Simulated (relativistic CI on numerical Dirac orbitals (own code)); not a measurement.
Rn⁶³⁺: q coefficients and field-shift factors

Calculated at this level of theory: Dirac-Coulomb-Breit CI, separate exchange-only KLI orbitals for each configuration, derivatives by finite differences, unscaled Slater integrals, QED left out (own radial code, finite nucleus).

Configurations in the expansion (outside the closed core [Ne]): 3s2.3p6.3d5, 3s2.3p5.3d6, 3s2.3p4.3d7, 3s.3p6.3d6, 3p6.3d7, 3s.3p5.3d7, 3s2.3p6.3d4.4s, 3s2.3p6.3d3.4s2. Levels of other configurations are missing.

With x = (α/α₀)² − 1 an excitation energy changes as ω = ω₀ + qx; K = 2q/ω₀ is the relative enhancement. Terms are leading LS components, so labels can repeat. The field-shift factor is F = δν/δ⟨r²⟩ for the transition from the lowest level.

Lowest level 3s2.3p6.3d5 2D_5/2.

```csv
Level,ω₀ (cm⁻¹),q (cm⁻¹),K,F (GHz/fm²)
3s2.3p6.3d5 6S_5/2,1043783,1.203e+06,2.3,57.9
3s2.3p6.3d5 4G_7/2,1152929,1.184e+06,2.05,58
3s2.3p6.3d5 2H_11/2,1160883,1.162e+06,2,58.9
3s2.3p6.3d5 4D_3/2,1175592,1.201e+06,2.04,57.6
3s2.3p6.3d5 2G_9/2,1223598,1.182e+06,1.93,59
3s2.3p6.3d5 2D_5/2,1265648,1.197e+06,1.89,58.9
3s2.3p6.3d5 2F_7/2,1307209,1.191e+06,1.82,58.5
3s2.3p6.3d5 2S_1/2,1316326,1.23e+06,1.87,59
3s2.3p6.3d5 2D_3/2,1495837,1.238e+06,1.66,62.9
3s2.3p6.3d5 6S_5/2,2183319,2.393e+06,2.19,115
3s2.3p6.3d5 4G_11/2,2271794,2.366e+06,2.08,116
3s2.3p6.3d5 4D_7/2,2273268,2.389e+06,2.1,115
3s2.3p6.3d5 4G_9/2,2293070,2.375e+06,2.07,115
3s2.3p6.3d5 2I_13/2,2317613,2.347e+06,2.03,117
3s2.3p6.3d5 4D_1/2,2352251,2.408e+06,2.05,116
3s2.3p6.3d5 4P_3/2,2359263,2.404e+06,2.04,116
3s2.3p6.3d5 2F_5/2,2368715,2.391e+06,2.02,115
3s2.3p6.3d5 2H_9/2,2417254,2.382e+06,1.97,118
3s2.3p6.3d5 2G_7/2,2442963,2.378e+06,1.95,116
3s2.3p6.3d5 2D_3/2,2466103,2.382e+06,1.93,114
3s2.3p6.3d5 4F_5/2,2468763,2.402e+06,1.95,118
3s2.3p6.3d5 2G_7/2,2530941,2.389e+06,1.89,118
3s2.3p6.3d5 4P_1/2,2533519,2.402e+06,1.9,116
```

At this charge energies of transitions that change n are usually good to better than 1 %, and those within a shell (Δn = 0) to a few per cent.
